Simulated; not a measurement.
```yaml
crystal:
  periodic: [false, false, false]
  atoms:
    - {symbol: C, position_ang: [-7.282871, 0.732385, -1.089206]}
    - {symbol: C, position_ang: [-6.234892, -0.181450, -0.527704]}
    - {symbol: C, position_ang: [-6.493631, -1.408889, 0.047607]}
    - {symbol: S, position_ang: [-5.060193, -2.199662, 0.584599]}
    - {symbol: C, position_ang: [-4.048448, -0.878179, 0.039870]}
    - {symbol: C, position_ang: [-2.614588, -0.877630, 0.194726]}
    - {symbol: S, position_ang: [-1.730949, 0.551878, -0.284173]}
    - {symbol: C, position_ang: [-0.192405, -0.148950, 0.156446]}
    - {symbol: C, position_ang: [1.057008, 0.542985, -0.013171]}
    - {symbol: S, position_ang: [2.539203, -0.335721, 0.282380]}
    - {symbol: C, position_ang: [3.533217, 1.051333, -0.087286]}
    - {symbol: C, position_ang: [4.973456, 1.015856, -0.033615]}
    - {symbol: S, position_ang: [5.862260, 2.476285, -0.409692]}
    - {symbol: C, position_ang: [7.375998, 1.701236, -0.154857]}
    - {symbol: C, position_ang: [7.213000, 0.384357, 0.201623]}
    - {symbol: C, position_ang: [5.850606, -0.027939, 0.276417]}
    - {symbol: C, position_ang: [5.439899, -1.421660, 0.645134]}
    - {symbol: C, position_ang: [2.720651, 2.127254, -0.425583]}
    - {symbol: C, position_ang: [1.331536, 1.862885, -0.390799]}
    - {symbol: C, position_ang: [0.297258, 2.895960, -0.721577]}
    - {symbol: C, position_ang: [-0.393872, -1.432984, 0.651660]}
    - {symbol: C, position_ang: [-1.743250, -1.857466, 0.682158]}
    - {symbol: C, position_ang: [-2.159392, -3.205753, 1.187734]}
    - {symbol: C, position_ang: [-4.842381, 0.111708, -0.527040]}
    - {symbol: H, position_ang: [-7.279490, 1.706613, -0.572992]}
    - {symbol: H, position_ang: [-8.288481, 0.299830, -0.988503]}
    - {symbol: H, position_ang: [-7.104574, 0.932010, -2.158704]}
    - {symbol: H, position_ang: [-7.461030, -1.894632, 0.180233]}
    - {symbol: H, position_ang: [8.303159, 2.259747, -0.282882]}
    - {symbol: H, position_ang: [8.049318, -0.287872, 0.408151]}
    - {symbol: H, position_ang: [4.818071, -1.440032, 1.556127]}
    - {symbol: H, position_ang: [6.326159, -2.045358, 0.830557]}
    - {symbol: H, position_ang: [4.850820, -1.902091, -0.154224]}
    - {symbol: H, position_ang: [3.128118, 3.104732, -0.696319]}
    - {symbol: H, position_ang: [-0.276348, 2.626093, -1.624437]}
    - {symbol: H, position_ang: [-0.432061, 3.021131, 0.095661]}
    - {symbol: H, position_ang: [0.772663, 3.870054, -0.904895]}
    - {symbol: H, position_ang: [0.430208, -2.062747, 0.996632]}
    - {symbol: H, position_ang: [-2.720146, -3.773341, 0.426593]}
    - {symbol: H, position_ang: [-1.277676, -3.797731, 1.471694]}
    - {symbol: H, position_ang: [-2.812801, -3.126807, 2.072996]}
    - {symbol: H, position_ang: [-4.423143, 1.032580, -0.941329]}
basis:
  gaussian: {orbitals: cc-pVDZ, fitting: {mean_field: def2-universal-jkfit}}
hamiltonian: {xc: {name: HF}}
correlation: {method: mp2, frozen_orbitals: {C: 0}}
output: {forces: true}
```

```sh
$ dft run in.yaml --threads 2 --pin off --events-out ev --progress --plain --max-ram 20480MiB --backend cuda --devices 0, --max-vram 18GiB
```

(1) Predict how the program answers.

## Answers

(1) The program refused the input. Frozen orbitals are typed for one element alone, and the program wants a count for each (the count typed has to fit that element's core, too).
```
Functional definition: HF
Error: "frozen_orbitals" has no count for S
```

The run behind this (42 atoms in its input) lasted 0.96 s of wall time on one NVIDIA H100 GPU, with 2 threads of AMD EPYC 7R13. The host and GPU were shared with other jobs. The program was a development build.
